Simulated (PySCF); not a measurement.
RaI2 at several levels of theory

Computed with PySCF 2.14.0 (density fitting, no spin-orbit coupling) at the geometry relaxed with PBE0:

```xyz
3
RaI2 (singlet)
Ra    0.0000    0.0000   -0.7145
I     2.9365    0.0000    0.6359
I    -2.9365    0.0000    0.6359
```

```json
{"level": "PBE0", "basis": "Ra CRENBL with ECP78, I def2-SVP with ECP28", "state": "singlet", "HOMO (eV)": "-6.65", "gap (eV)": "4.25", "charge on Ra1 (e)": "1.13", "dipole about the centre of mass (D)": "7.76", "largest force component (eV/Å)": "0.03"}
{"level": "BLYP", "basis": "the same", "state": "singlet", "HOMO (eV)": "-5.36", "gap (eV)": "2.47", "charge on Ra1 (e)": "0.98", "dipole about the centre of mass (D)": "7.27", "largest force component (eV/Å)": "0.24"}
{"level": "PBE0", "basis": "Ra CRENBL with ECP78, I def2-TZVP with ECP28", "state": "singlet", "HOMO (eV)": "-6.67", "gap (eV)": "4.34", "charge on Ra1 (e)": "1.36", "dipole about the centre of mass (D)": "7.64", "largest force component (eV/Å)": "0.06"}
```

Charges are Mulliken's, which hang on the basis. The relaxation used the grid (50, 194), these runs (75, 302) or, all-electron (x2c bases, spin-free X2C Hamiltonian), (99, 590).

Problem. What does BP86 with Ra CRENBL with ECP78, I def2-SVP with ECP28 give here?

Solution. state singlet, HOMO (eV) -5.68, gap (eV) 2.87, charge on Ra1 (e) 1.04, dipole about the centre of mass (D) 7.41, largest force component (eV/Å) 0.07. Time: 5.7 s on 2 threads of Arm Neoverse N1 (shared host), from an already converged density.

In the first row's basis the gap widens with exact exchange: 2.5 to 2.9 eV for BLYP, BP86 (none); 4.3 eV for PBE0 (a fixed share).
